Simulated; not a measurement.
The nobelium ion No+, configuration [Rn] 5f14 7s1. Method: Dirac Kohn-Sham, BLYP, spin-unpolarised, spherical densities, point nucleus; computed with a radial shooting solver on a logarithmic mesh with Libxc functionals.

Radial electron density D(r) = 4 pi r^2 rho(r):

r (bohr),D(r) (e/bohr)
0.001497,65.54
0.002062,89.37
0.002816,116.0
0.003879,143.0
0.005341,163.3
0.007356,169.6
0.01005,160.6
0.01384,147.1
0.01906,151.7
0.02604,181.0
0.03585,202.5
0.04938,181.3
0.068,167.1
0.0929,197.7
0.1279,177.8
0.1762,132.5
0.2407,151.9
0.3315,107.9
0.4565,57.31
0.6286,53.56
0.8588,36.04
1.183,19.64
1.629,8.939
2.225,2.917
3.064,0.8211
4.22,0.2517
5.811,0.04659
7.939,0.003177

D(r) has 5 maxima, at r = 0.00707, 0.0359, 0.102, 0.247, 0.549 bohr, and minima at 0.0155, 0.0633, 0.178, 0.519 bohr, inside which lie 2.14, 10.74, 30.25, 64.49 electrons.

Run time: the calculation behind this took 0.21 s of wall time on one thread (processor not recorded).
